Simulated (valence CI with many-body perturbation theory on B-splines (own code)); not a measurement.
## Which ion has this spectrum?

A relativistic CI+MBPT calculation for an atom or ion with 5 electrons gives these levels (eV):

```tsv
J	Parity	E	g
1/2	odd	0	0.57
1/2	even	447	1.94
3/2	odd	5319	1.27
3/2	even	5635	1.58
5/2	even	5677	1.26
3/2	even	5793	0.95
1/2	even	5794	1.28
3/2	odd	6247	1.27
5/2	even	10974	1.39
1/2	even	11136	1.89
3/2	even	11137	1.14
3/2	odd	11489	1.41
5/2	odd	11508	1.13
1/2	odd	11598	0.57
```

The energies are calculated, and their last digits are not significant.

Which is it?
A. Am90+
B. Fm95+
C. Pu89+
D. Bk92+

D. Bk92+, ground level (2s^2 2p1/2) J=1/2.

Cost: the calculation behind this needed 1.9 min on one thread of Arm Neoverse V2. The host was shared with other jobs.
